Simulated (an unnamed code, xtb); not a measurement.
Species: TaF3 (charge 0, triplet). SMILES: [F][Ta]([F])[F]

Atoms: Ta1, F2, F3, F4. Bonds: Ta1-F2, Ta1-F3, Ta1-F4.

Optimised bond lengths (Å) and angles (degrees) at several levels: GFN-FF with xtb; GFN1-xTB with xtb; GFN2-xTB with xtb; B3LYP-D3(BJ)/def2-TZVP with the unnamed code.

| coordinate | GFN-FF | GFN1-xTB | GFN2-xTB | B3LYP-D3(BJ)/def2-TZVP |
|---|---|---|---|---|
| Ta1-F2 | 1.857 | 1.778 | 1.790 | 1.879 |
| Ta1-F4 | 1.857 | 1.932 | 2.196 | 1.909 |
| F2-Ta1-F3 | 120.0 | 144.9 | 170.2 | 139.7 |
| F2-Ta1-F4 | 120.0 | 107.5 | 94.9 | 110.0 |
